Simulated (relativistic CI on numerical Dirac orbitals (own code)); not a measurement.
Calculated levels, Ac²²⁺

Method of calculation: Dirac-Coulomb-Breit CI, KLI orbitals optimised for each configuration, a model potential for QED, unscaled Slater integrals (own radial code, finite nucleus).

Configurations in the expansion (outside the closed core [Kr] 4d10): 4f¹⁴5s²5p⁵, 4f¹⁴5s5p⁶, 4f¹⁴5s²5p⁴5d, 4f¹⁴5s5p⁵5d, 4f¹⁴5s²5p⁴5f, 4f¹³5s²5p⁶, 4f¹⁴5s5p⁵5f, 4f¹⁴5s²5p⁴5g, 4f¹⁴5s²5p⁴6s, 4f¹⁴5p⁶5d, 4f¹⁴5s5p⁴5d², 4f¹⁴5s5p⁵5g, 4f¹⁴5p⁵5d², 4f¹⁴5p⁴5d³, 4f¹⁴5p⁴5d²5f, 4f¹³5p⁶5d². Double excitations out of closed p, d and f shells are left out; levels of such configurations are missing from the list, as are those of other unlisted configurations, and high levels can miss mixing partners. These lack a partner that the ground configuration has and come out too high: 4f¹⁴5s²5p⁴5g, 4f¹⁴5s²5p⁴6s.

The lowest level is 4f¹⁴5s²5p⁵ ²P°3/2, with 100 % of that term; Hund's rules for 4f¹⁴5s²5p⁵ give ²P° with J = 3/2, in agreement.

| No. | Configuration | Term | J | E (eV) | % | Next component (%) | Lifetime (s) | jj configuration (%) |
| --- | --- | --- | --- | --- | --- | --- | --- | --- |
| 1 | 4f¹⁴5s²5p⁵ | ²P° | 3/2 | 0.000 | 100 |  |  | 5p3/2^3 (100) |
| 2 | 4f¹⁴5s²5p⁵ | ²P° | 1/2 | 51.455 | 99 |  | 7.25e-07 | 5p1/2 5p3/2^4 (99) |
| 3 | 4f¹⁴5s²5p⁴5d | ⁴D | 3/2 | 88.177 | 37 | 32 ²D | 6.26e-10 | 5p3/2^2 5d3/2 (99) |
| 4 | 4f¹⁴5s²5p⁴5d | ⁴D | 5/2 | 89.359 | 45 | 19 ²D | 2.81e-09 | 5p3/2^2 5d3/2 (91) |
| 5 | 4f¹⁴5s²5p⁴5d | ⁴P | 1/2 | 89.446 | 44 | 29 ²P | 9.27e-11 | 5p3/2^2 5d3/2 (93) |
| 6 | 4f¹⁴5s²5p⁴5d | ⁴F | 7/2 | 91.027 | 33 | 30 ²F | 1.04e-02 | 5p3/2^2 5d3/2 (96) |
| 7 | 4f¹⁴5s²5p⁴5d | ²D | 3/2 | 96.046 | 62 | 18 ⁴F | 9.53e-08 | 5p3/2^2 5d3/2 (94) |
| 8 | 4f¹⁴5s²5p⁴5d | ²F | 7/2 | 97.608 | 49 | 40 ⁴D | 1.95e-04 | 5p3/2^2 5d5/2 (96) |
| 9 | 4f¹⁴5s²5p⁴5d | ²P | 1/2 | 97.962 | 45 | 23 ²S | 7.93e-11 | 5p3/2^2 5d5/2 (81) |
| 10 | 4f¹⁴5s²5p⁴5d | ⁴F | 9/2 | 98.264 | 69 | 30 ²G | 4.22e-04 | 5p3/2^2 5d5/2 (99) |
| 11 | 4f¹⁴5s²5p⁴5d | ²D | 5/2 | 105.991 | 52 | 23 ⁴P | 1.77e-09 | 5p3/2^2 5d5/2 (99) |
| 12 | 4f¹⁴5s²5p⁴5d | ²D | 3/2 | 109.209 | 36 | 31 ²P | 3.14e-12 | 5p3/2^2 5d5/2 (89) |
| 13 | 4f¹⁴5s²5p⁴5d | ²D | 5/2 | 111.030 | 43 | 22 ²F | 2.31e-12 | 5p3/2^2 5d5/2 (85) |
| 14 | 4f¹⁴5s5p⁶ | ²S | 1/2 | 115.959 | 67 | 21 4f¹⁴5s²5p⁴5d ⁴P | 2.73e-12 | 5s (67) |
| 15 | 4f¹⁴5s²5p⁴5d | ⁴D | 1/2 | 136.676 | 79 | 17 ²P | 2.29e-10 | 5p1/2 5p3/2^3 5d3/2 (97) |
| 16 | 4f¹⁴5s²5p⁴5d | ⁴D | 3/2 | 139.431 | 35 | 27 ⁴F | 1.20e-09 | 5p1/2 5p3/2^3 5d3/2 (93) |
| 17 | 4f¹⁴5s²5p⁴5d | ⁴F | 5/2 | 142.076 | 45 | 37 ²F | 3.28e-11 | 5p1/2 5p3/2^3 5d3/2 (98) |
| 18 | 4f¹⁴5s²5p⁴5d | ²G | 7/2 | 142.761 | 59 | 24 ²F | 1.33e-06 | 5p1/2 5p3/2^3 5d3/2 (99) |
| 19 | 4f¹⁴5s²5p⁴5d | ⁴D | 7/2 | 147.523 | 42 | 39 ⁴F | 7.90e-07 | 5p1/2 5p3/2^3 5d5/2 (99) |
| 20 | 4f¹⁴5s²5p⁴5d | ²P | 3/2 | 149.741 | 51 | 27 ⁴P | 4.41e-11 | 5p1/2 5p3/2^3 5d5/2 (97) |
| 21 | 4f¹⁴5s²5p⁴5d | ²F | 5/2 | 150.907 | 48 | 22 ⁴P | 2.29e-09 | 5p1/2 5p3/2^3 5d5/2 (98) |
| 22 | 4f¹⁴5s²5p⁴5d | ²G | 9/2 | 151.197 | 69 | 30 ⁴F | 1.29e-06 | 5p1/2 5p3/2^3 5d5/2 (99) |
| 23 | 4f¹⁴5s²5p⁴5d | ²D | 5/2 | 152.385 | 60 | 25 ⁴P | 1.77e-12 | 5p1/2 5p3/2^3 5d5/2 (62) |
| 24 | 4f¹⁴5s²5p⁴5d | ²S | 1/2 | 152.542 | 47 | 22 ⁴P | 6.07e-13 | 5p1/2 5p3/2^3 5d3/2 (82) |
| 25 | 4f¹⁴5s²5p⁴5d | ²P | 3/2 | 153.187 | 56 | 19 ²D | 7.85e-13 | 5p1/2 5p3/2^3 5d3/2 (86) |
| 26 | 4f¹⁴5s²5p⁴5d | ²D | 5/2 | 153.614 | 54 | 37 ²F | 1.14e-12 | 5p1/2 5p3/2^3 5d3/2 (59) |
| 27 | 4f¹⁴5s²5p⁴5d | ²F | 7/2 | 155.227 | 77 | 11 ⁴F | 1.11e-06 | 5p1/2 5p3/2^3 5d5/2 (99) |
| 28 | 4f¹⁴5s²5p⁴5d | ²D | 3/2 | 164.582 | 69 | 14 ⁴F | 1.62e-12 | 5p1/2 5p3/2^3 5d5/2 (82) |
| 29 | 4f¹⁴5s²5p⁴5d | ²P | 1/2 | 168.905 | 77 | 21 ²S | 9.39e-13 | 5p1/2 5p3/2^3 5d5/2 (88) |
| 30 | 4f¹³5s²5p⁶ | ²F° | 7/2 | 187.769 | 100 |  | 7.66e-09 | 4f7/2^7 (100) |
| 31 | 4f¹³5s²5p⁶ | ²F° | 5/2 | 196.569 | 99 |  | 1.18e-09 | 4f5/2^5 4f7/2^8 (99) |
| 32 | 4f¹⁴5s5p⁵5d | ⁴P° | 1/2 | 201.026 | 90 | 9 ⁴D° | 4.31e-12 | 5s 5p3/2^3 5d3/2 (96) |
| 33 | 4f¹⁴5s5p⁵5d | ⁴F° | 5/2 | 202.066 | 30 | 25 ⁴D° | 2.01e-11 | 5s 5p3/2^3 5d3/2 (72) |
| 34 | 4f¹⁴5s5p⁵5d | ⁴P° | 3/2 | 202.243 | 41 | 34 ⁴D° | 7.37e-12 | 5s 5p3/2^3 5d3/2 (83) |
| 35 | 4f¹⁴5s5p⁵5d | ⁴F° | 7/2 | 202.638 | 49 | 19 ²F° | 1.39e-11 | 5s 5p3/2^3 5d3/2 (68) |
| 36 | 4f¹⁴5s²5p⁴5d | ²D | 3/2 | 203.261 | 59 | 20 ⁴F | 8.64e-13 | 5p3/2^4 5d3/2 (93) |
| 37 | 4f¹⁴5s²5p⁴5d | ²D | 5/2 | 205.347 | 43 | 18 ²F | 1.02e-09 | 5p3/2^4 5d5/2 (98) |
| 38 | 4f¹⁴5s5p⁵5d | ⁴P° | 3/2 | 207.032 | 32 | 24 ²D° | 4.69e-12 | 5s 5p3/2^3 5d3/2 (49) |
| 39 | 4f¹⁴5s5p⁵5d | ⁴F° | 9/2 | 207.358 | 69 | 19 4f¹⁴5s²5p⁴5f ⁴F° | 1.34e-11 | 5s 5p3/2^3 5d5/2 (69) |
| 40 | 4f¹⁴5s5p⁵5d | ²P° | 1/2 | 208.350 | 33 | 25 4f¹⁴5s²5p⁴5f ⁴D° | 6.81e-12 | 5s 5p3/2^3 5d3/2 (58) |
| 41 | 4f¹⁴5s5p⁵5d | ²F° | 5/2 | 208.560 | 26 | 26 ⁴D° | 4.29e-12 | 5s 5p3/2^3 5d3/2 (57) |
| 42 | 4f¹⁴5s²5p⁴6s | ⁴P | 5/2 | 212.171 | 71 | 29 ²D | 6.87e-12 | 5p3/2^2 6s (100) |
| 43 | 4f¹⁴5s²5p⁴6s | ²P | 3/2 | 213.750 | 57 | 31 ²D | 1.03e-12 | 5p3/2^2 6s (100) |
| 44 | 4f¹⁴5s5p⁵5d | ⁴P° | 5/2 | 214.685 | 37 | 36 ²D° | 3.16e-12 | 5s 5p3/2^3 5d5/2 (76) |
| 45 | 4f¹⁴5s5p⁵5d | ⁴D° | 7/2 | 214.981 | 50 | 31 ²F° | 6.51e-12 | 5s 5p3/2^3 5d5/2 (77) |
| 46 | 4f¹⁴5s²5p⁴5f | ²D° | 3/2 | 215.318 | 23 | 23 ²P° | 6.48e-12 | 5p3/2^2 5f7/2 (59) |
| 47 | 4f¹⁴5s²5p⁴5f | ²G° | 9/2 | 216.578 | 44 | 32 ²H° | 1.76e-12 | 5p3/2^2 5f5/2 (97) |
| 48 | 4f¹⁴5s5p⁵5d | ²F° | 7/2 | 216.810 | 31 | 29 4f¹⁴5s²5p⁴5f ⁴F° | 1.57e-12 | 5p3/2^2 5f5/2 (50) |
| 49 | 4f¹⁴5s²5p⁴5f | ⁴G° | 11/2 | 216.998 | 69 | 31 ²H° | 1.98e-12 | 5p3/2^2 5f7/2 (100) |
| 50 | 4f¹⁴5s²5p⁴6s | ²S | 1/2 | 218.256 | 62 | 26 ⁴P | 2.07e-12 | 5p3/2^2 6s (100) |
| 51 | 4f¹⁴5s5p⁵5d | ²D° | 5/2 | 219.031 | 28 | 20 4f¹⁴5s²5p⁴5f ⁴D° | 1.73e-12 | 5p3/2^2 5f5/2 (41) |
| 52 | 4f¹⁴5s²5p⁴5f | ²G° | 9/2 | 219.973 | 32 | 29 4f¹⁴5s5p⁵5d ⁴F° | 1.32e-12 | 5p3/2^2 5f7/2 (70) |
| 53 | 4f¹⁴5s5p⁵5d | ²P° | 1/2 | 220.050 | 52 | 32 4f¹⁴5s²5p⁴5f ⁴D° | 9.22e-13 | 5p3/2^2 5f5/2 (44) |
| 54 | 4f¹⁴5s²5p⁴5f | ²F° | 7/2 | 221.627 | 39 | 21 4f¹⁴5s5p⁵5d ²F° | 3.10e-12 | 5p3/2^2 5f7/2 (37) |
| 55 | 4f¹⁴5s²5p⁴5f | ²F° | 5/2 | 221.785 | 30 | 23 4f¹⁴5s5p⁵5d ²D° | 1.39e-12 | 5s 5p3/2^3 5d3/2 (33) |
| 56 | 4f¹⁴5s²5p⁴5f | ⁴D° | 3/2 | 221.943 | 27 | 18 4f¹⁴5s5p⁵5d ²D° | 8.33e-13 | 5p3/2^2 5f5/2 (50) |
| 57 | 4f¹⁴5s5p⁵5d | ²D° | 3/2 | 222.804 | 40 | 27 ²P° | 1.34e-12 | 5s 5p3/2^3 5d5/2 (69) |
| 58 | 4f¹⁴5s²5p⁴5f | ²F° | 7/2 | 223.786 | 33 | 18 4f¹⁴5s5p⁵5d ²F° | 1.32e-12 | 5p3/2^2 5f7/2 (68) |
| 59 | 4f¹⁴5s²5p⁴5f | ²F° | 5/2 | 224.339 | 46 | 20 ²D° | 1.37e-12 | 5p3/2^2 5f5/2 (72) |
| 60 | 4f¹⁴5s²5p⁴5f | ²F° | 7/2 | 227.714 | 37 | 23 4f¹⁴5s5p⁵5d ²F° | 1.13e-12 | 5p3/2^2 5f7/2 (57) |
| 61 | 4f¹⁴5s5p⁵5d | ²D° | 5/2 | 228.754 | 26 | 25 ²F° | 9.94e-13 | 5s 5p3/2^3 5d5/2 (63) |
| 62 | 4f¹⁴5s5p⁵5d | ²P° | 1/2 | 230.500 | 41 | 40 ⁴D° | 1.18e-12 | 5s 5p3/2^3 5d5/2 (70) |
| 63 | 4f¹⁴5s5p⁵5d | ²P° | 3/2 | 234.755 | 32 | 23 ⁴D° | 8.98e-13 | 5s 5p3/2^3 5d5/2 (65) |
| 64 | 4f¹⁴5s5p⁵5d | ⁴F° | 3/2 | 251.831 | 43 | 24 4f¹⁴5s²5p⁴5f ⁴F° | 7.18e-12 | 5s 5p1/2 5p3/2^4 5d3/2 (66) |
| 65 | 4f¹⁴5s5p⁵5d | ⁴F° | 5/2 | 257.075 | 28 | 20 ²F° | 5.12e-12 | 5s 5p1/2 5p3/2^4 5d3/2 (48) |
| 66 | 4f¹⁴5s5p⁵5d | ⁴P° | 5/2 | 262.076 | 29 | 20 4f¹⁴5s²5p⁴5f ²D° | 4.68e-12 | 5s 5p1/2 5p3/2^4 5d5/2 (60) |
| 67 | 4f¹⁴5s²5p⁴5f | ²P° | 1/2 | 262.254 | 40 | 27 4f¹⁴5s5p⁵5d ²P° | 1.35e-12 | 5p1/2 5p3/2^3 5f5/2 (62) |
| 68 | 4f¹⁴5s²5p⁴5f | ²P° | 3/2 | 262.526 | 29 | 22 4f¹⁴5s5p⁵5d ²P° | 1.76e-12 | 5p1/2 5p3/2^3 5f5/2 (30) |
| 69 | 4f¹⁴5s²5p⁴6s | ⁴P | 3/2 | 263.324 | 87 | 12 ²P | 7.86e-12 | 5p1/2 5p3/2^3 6s (100) |
| 70 | 4f¹⁴5s²5p⁴5f | ²F° | 7/2 | 264.624 | 26 | 25 4f¹⁴5s5p⁵5d ²F° | 4.20e-12 | 5p1/2 5p3/2^3 5f7/2 (44) |

Energies count from the lowest computed level; ° marks odd parity; lifetimes are radiative, by E1, M1, E2, M2, E3 decay to levels of this space only. Filled j subshells are mostly left out of the jj labels.

The mean weight of the leading LS term, summed over parents, in these 70 levels is 50 %, and that of the leading jj configuration (from the same eigenvectors) 78 %, so jj coupling describes them better and the LS labels are nominal.

At this charge energies of transitions that change n are usually good to better than 1 %, and those within a shell (Δn = 0) to a few per cent.

LS names give the leading component of a level, which can be under half, so a name can repeat, a term be missing and a line seem to break the LS rules.

Cost: the run behind this needed 1.8 s of wall time on one thread of Arm Neoverse V2. The host was shared with other jobs, which can slow a run.
